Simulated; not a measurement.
Removal energies from the plutonium ion Pu13+, [Hg] 6p1, by Delta-SCF beside the eigenvalue of the level emptied. Calculated with a radial shooting solver on a logarithmic mesh with Libxc functionals: scalar-relativistic Kohn-Sham, PBE, spin-polarised, spherical densities, finite nucleus; Fermi nuclear charge, rms radius of each element as measured or else 0.836 A^(1/3) + 0.57 fm. Open shells are filled with parallel spins first.

\begin{tabular}{lrrr}
removed from & final configuration & Delta-SCF (eV) & -eigenvalue (eV) \\ \hline
6p & [Hg] & 206.81 & 199.22 \\
6s & [Xe] 4f14 5d10 6s1 6p1 & 245.00 & 236.43 \\
5d & [Xe] 4f14 5d9 6s2 6p1 & 330.79 & 318.05 \\
5p & [Kr] 4d10 4f14 5s2 5p5 5d10 6s2 6p1 & 453.04 & 439.19 \\
\end{tabular}

Run times: 5 timed runs behind this needed 0.23 to 0.45 s of wall time each (median 0.24 s), on one thread (processor not recorded).
